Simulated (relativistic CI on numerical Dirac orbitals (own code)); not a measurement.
## Inner-shell lines of Lv XCVI

Method of calculation: Dirac-Coulomb-Breit CI, separate exchange-only KLI orbitals for each configuration, model QED (radiative potential, 1s self-energy scaled to tabulated hydrogen-like ionisation energies up to Z = 110 and extrapolated), valence Slater integrals scaled by 0.85 (own radial code, finite nucleus).

Configurations in the expansion (outside the closed core 1s2 2s2 3s2 3p6): 2p⁶3d³, 2p⁵3d⁴, 2p⁵3d³4s. Levels of other configurations are missing.

The table holds the strongest lines. The upper levels have an inner-shell vacancy. Auger decay, open to those above the ionisation limit, is not computed, and radiative decays to configurations outside the model are missing too. Absolute energies can be off by a few tenths of a per cent, and at this charge the scaling can make term splittings too narrow, so close lines can change order. LS names give the leading component, which can be well under half, for lower levels too. Brackets number the levels in order of energy.

| λ (Å) | Upper | Lower | A (s⁻¹) | gA (s⁻¹) |
| --- | --- | --- | --- | --- |
| 0.527175 | 2p⁵3d⁴ ²F°5/2 [34] | 2p⁶3d³ ²D3/2 [1] | 1.40e+16 | 8.38e+16 |
| 0.527122 | 2p⁵3d⁴ ²D°3/2 [35] | 2p⁶3d³ ²D3/2 [1] | 1.56e+16 | 6.25e+16 |
| 0.526969 | 2p⁵3d⁴ ²F°5/2 [125] | 2p⁶3d³ ²D3/2 [16] | 9.17e+15 | 5.50e+16 |
| 0.526941 | 2p⁵3d⁴ ²D°3/2 [126] | 2p⁶3d³ ²D3/2 [16] | 1.24e+16 | 4.98e+16 |
| 0.526919 | 2p⁵3d⁴ ²G°9/2 [114] | 2p⁶3d³ ²F7/2 [14] | 5.21e+15 | 5.21e+16 |
| 0.526905 | 2p⁵3d⁴ ²G°7/2 [71] | 2p⁶3d³ ²G7/2 [5] | 1.34e+16 | 1.07e+17 |
| 0.5269 | 2p⁵3d⁴ ⁴F°9/2 [130] | 2p⁶3d³ ⁴F9/2 [17] | 9.66e+15 | 9.66e+16 |
| 0.526885 | 2p⁵3d⁴ ²D°5/2 [82] | 2p⁶3d³ ²D5/2 [7] | 1.74e+16 | 1.04e+17 |
| 0.526869 | 2p⁵3d⁴ ²G°7/2 [69] | 2p⁶3d³ ²H9/2 [3] | 1.30e+16 | 1.04e+17 |
| 0.526861 | 2p⁵3d⁴ ²G°9/2 [70] | 2p⁶3d³ ²H9/2 [3] | 7.48e+15 | 7.48e+16 |
| 0.52684 | 2p⁵3d⁴ ²F°5/2 [73] | 2p⁶3d³ ²G7/2 [5] | 1.39e+16 | 8.33e+16 |
| 0.526797 | 2p⁵3d⁴ ²H°11/2 [110] | 2p⁶3d³ ²H11/2 [10] | 1.21e+16 | 1.46e+17 |
| 0.526742 | 2p⁵3d⁴ ²H°9/2 [75] | 2p⁶3d³ ²H9/2 [3] | 7.90e+15 | 7.90e+16 |
| 0.526713 | 2p⁵3d⁴ ²G°9/2 [107] | 2p⁶3d³ ⁴F9/2 [9] | 1.14e+16 | 1.14e+17 |
| 0.526692 | 2p⁵3d⁴ ⁴G°5/2 [68] | 2p⁶3d³ ⁴F5/2 [2] | 8.01e+15 | 4.81e+16 |
| 0.526682 | 2p⁵3d⁴ ²P°3/2 [83] | 2p⁶3d³ ²D5/2 [7] | 1.44e+16 | 5.76e+16 |
| 0.526673 | 2p⁵3d⁴ ²D°5/2 [134] | 2p⁶3d³ ²D5/2 [19] | 9.68e+15 | 5.81e+16 |
| 0.526644 | 2p⁵3d⁴ ⁴D°5/2 [106] | 2p⁶3d³ ⁴F7/2 [8] | 1.09e+16 | 6.53e+16 |
| 0.526558 | 2p⁵3d⁴ ⁴P°5/2 [118] | 2p⁶3d³ ⁴P5/2 [12] | 9.70e+15 | 5.82e+16 |
| 0.52638 | 2p⁵3d⁴ ²F°5/2 [124] | 2p⁶3d³ ²F7/2 [14] | 1.19e+16 | 7.16e+16 |
| 0.526372 | 2p⁵3d⁴ ²G°9/2 [119] | 2p⁶3d³ ²H11/2 [10] | 1.27e+16 | 1.27e+17 |
| 0.526101 | 2p⁵3d⁴ ²F°7/2 [133] | 2p⁶3d³ ⁴F9/2 [17] | 1.62e+16 | 1.30e+17 |
| 0.342955 | 2p⁵3d⁴ ²D°5/2 [284] | 2p⁶3d³ ²D5/2 [7] | 9.24e+15 | 5.54e+16 |
| 0.342799 | 2p⁵3d⁴ ²H°9/2 [279] | 2p⁶3d³ ²H9/2 [3] | 6.97e+15 | 6.97e+16 |
| 0.342744 | 2p⁵3d⁴ ²G°7/2 [280] | 2p⁶3d³ ²G7/2 [5] | 6.54e+15 | 5.23e+16 |
| 0.342603 | 2p⁵3d⁴ ²H°11/2 [296] | 2p⁶3d³ ²H11/2 [10] | 1.21e+16 | 1.45e+17 |
| 0.342577 | 2p⁵3d⁴ ²G°7/2 [283] | 2p⁶3d³ ²H9/2 [3] | 1.26e+16 | 1.00e+17 |
| 0.342536 | 2p⁵3d⁴ ²H°9/2 [293] | 2p⁶3d³ ⁴F7/2 [8] | 4.96e+15 | 4.96e+16 |
| 0.342502 | 2p⁵3d⁴ ²H°11/2 [296] | 2p⁶3d³ ⁴F9/2 [9] | 4.95e+15 | 5.94e+16 |
| 0.342492 | 2p⁵3d⁴ ²G°7/2 [297] | 2p⁶3d³ ⁴F9/2 [9] | 8.52e+15 | 6.82e+16 |
| 0.342398 | 2p⁵3d⁴ ⁴F°9/2 [319] | 2p⁶3d³ ⁴F9/2 [17] | 9.99e+15 | 9.99e+16 |
| 0.342389 | 2p⁵3d⁴ ²H°11/2 [320] | 2p⁶3d³ ⁴F9/2 [17] | 1.13e+16 | 1.35e+17 |
| 0.342343 | 2p⁵3d⁴ ²F°7/2 [331] | 2p⁶3d³ ²D5/2 [19] | 1.03e+16 | 8.26e+16 |
| 0.342315 | 2p⁵3d⁴ ²D°5/2 [332] | 2p⁶3d³ ²D5/2 [19] | 9.55e+15 | 5.73e+16 |
| 0.34226 | 2p⁵3d⁴ ²G°9/2 [305] | 2p⁶3d³ ²H11/2 [10] | 6.56e+15 | 6.56e+16 |

The run behind this took 0.67 s on one thread (processor not recorded).
